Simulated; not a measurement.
A set of 12 reactions (group exchange), with CCSD(T)/CBS values in kJ/mol:

```tsv
reaction	ΔE
`B/C=C(/C)F` + `C1=NC1` → `BC1C=N1` + `C=C(C)F`	11.1
`CO[Si](Cl)(Cl)[SeH]` + `[CH3][InH][Cl]` → `[CH3][In]([Cl])[SeH]` + `CO[SiH](Cl)Cl`	-63.2
`N[SiH2][Se][SiH3]` + GeH₄ → `[SiH3][Se][GeH3]` + `N[SiH3]`	18.7
`CN[SiH](S)Cl` + `C=COC` → `C=C(C)OC` + `N[SiH](S)Cl`	-58.1
`OB(O)[Te]C(F)(F)F` + `C=CC(C)C` → `CC(C)[Te]B(O)O` + `C=CC(F)(F)F`	-36.3
`O[SiH2]/C=C\[SiH](O)F` + `ClC1CO1` → `O[Si@@H](F)[C@@H]1CO1` + `O[SiH2]/C=C/Cl`	10.5
`COB(N)[SiH3]` + `C[SiH3]` → `NB([SiH3])C[SiH3]` + CH₃OH	101.9
`O[SiH2][SiH2]S` + `CCl` → `S[SiH2][SiH2]CCl` + H₂O	89.3
`BB(C)O` + `C=NC` → `BCN=C` + `CBO`	-32.9
`[F][Ge]([F])([Br])[Br]` + `FC(Cl)(Br)Br` → `[F][Ge]([F])([F])[Br]` + `ClC(Br)(Br)Br`	17.3
`B[CH2][SnH3]` + `OC(O)N[SiH3]` → `[SiH3]B[CH2][SnH3]` + `NC(O)O`	47.1
`O=C(O)C[SiH2]F` + `BBC` → `BB[SiH2]F` + `CCC(=O)O`	48.8
```

Computed with an electronic-structure code on PBE0-D4/def2-TZVP structures; ΔE is electronic, products minus reactants. CCSD(T)/CBS adds triple-zeta CCSD(T) − MP2 to the extrapolated MP2 energy (def2 sets, frozen cores). This one scheme is used for every species. Double bonds are as drawn, so ΔE can hold a change between cis and trans. Functionals use def2-TZVPP. B3LYP here is the variant with VWN-RPA as its local correlation; programs differ in this. def2 core potentials past Kr. For Br, Ge, In, Se, Sn, Te outer-core shells are correlated without core-valence functions, which leaves a few kJ/mol of doubt a bond. Scalar relativity is left out up to krypton. Each species was taken in one conformer, which may not be the lowest.

Question: Give the mean, mean absolute and largest difference (level minus CCSD(T)/CBS, kJ/mol) for: PBE-D4, r2SCAN-D4, PBE0-D4, B3LYP-D4, ωB97X-V, ωB97M-V, B2PLYP, PBE0, B3LYP, HF/def2-TZVPP, MP2/def2-TZVPP, HF/def2-QZVPP, HF/CBS(def2), CCSD/CBS(def2). (Estimate.)

Answer: the program gave:
```csv
level,mean,mean absolute,largest
PBE-D4,2.4,7.5,18.9
r2SCAN-D4,4.1,5.4,20.8
PBE0-D4,2.5,5.5,20.2
B3LYP-D4,4.5,5.2,15.9
ωB97X-V,4.1,4.6,15.3
ωB97M-V,4.4,5.0,15.6
B2PLYP,2.5,4.6,9.8
PBE0,2.2,5.1,22.1
B3LYP,3.9,7.3,20.0
HF/def2-TZVPP,4.8,11.2,23.4
MP2/def2-TZVPP,-0.9,3.9,-11.9
HF/def2-QZVPP,4.8,11.1,24.2
HF/CBS(def2),4.8,11.1,24.3
CCSD/CBS(def2),0.5,1.3,3.1
```

The largest T1 diagnostic in the set is 0.014, for `O=C(O)C[SiH2]F` (customary mark 0.02).

CCSD(T)/CBS is a level of theory with its own doubt, and the functionals carry their triple-zeta basis error, so these figures describe this set and don't rank the functionals.

Wall-clock times of runs on species here (3 to 16 atoms): PBE-D4/def2-TZVPP single point (48 runs), 0.25 to 5.5 s each on 2 to 4 threads, plus one NVIDIA H100 GPU for 4 of the runs; wB97X-V/def2-TZVPP single point (48 runs), 0.5 to 15 s each on 2 to 4 threads, plus one NVIDIA H100 GPU for 4 of the runs; MP2/def2-QZVPP single point (42 runs), 3.6 to 46 s each on 2 to 4 threads, plus one NVIDIA H100 GPU for 5 of the runs; PBE0-D4/def2-TZVP vibrational analysis (35 runs), 0.8 s to 3.9 min each on 2 to 4 threads, plus one NVIDIA H100 GPU for 2 of the runs. They ran on various AMD EPYC, Arm Neoverse and Intel Xeon processors (where recorded). Some hosts and some GPUs were shared, and the program was a development build.
